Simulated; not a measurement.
All-electron atom: C VI in 1s0.75 2s0.25 (fractional occupations, a model configuration). All-electron calculation, scalar-relativistic Kohn-Sham, LDA (Slater exchange, Perdew-Zunger correlation), spin-polarised, spherical densities, finite nucleus; open shells are filled with parallel spins first; Fermi nuclear charge, rms radius 2.4702 fm. Program: a radial shooting solver on a logarithmic mesh with Libxc functionals.

Radial electron density D(r) = 4 pi r^2 rho(r):

| r (bohr) | D(r) (e/bohr) |
|---|---|
| 0.01289 | 0.09662 |
| 0.016 | 0.1433 |
| 0.01986 | 0.2106 |
| 0.02465 | 0.3062 |
| 0.03059 | 0.4388 |
| 0.03796 | 0.6182 |
| 0.04712 | 0.8523 |
| 0.05848 | 1.144 |
| 0.07258 | 1.485 |
| 0.0908 | 1.864 |
| 0.1127 | 2.201 |
| 0.1399 | 2.436 |
| 0.1736 | 2.489 |
| 0.2154 | 2.301 |
| 0.2674 | 1.880 |
| 0.3318 | 1.326 |
| 0.4118 | 0.8005 |
| 0.5111 | 0.4485 |
| 0.6344 | 0.3059 |
| 0.7873 | 0.2884 |
| 0.9771 | 0.2729 |
| 1.213 | 0.2009 |
| 1.505 | 0.1033 |
| 1.868 | 0.03437 |
| 2.318 | 0.006786 |
| 2.877 | 0.0007132 |

D(r) has 2 maxima, at r = 0.164, 0.806 bohr, and minima at 0.756 bohr, inside which lie 0.80 electrons.

The run behind this took 0.04 s of wall time on one thread (processor not recorded).
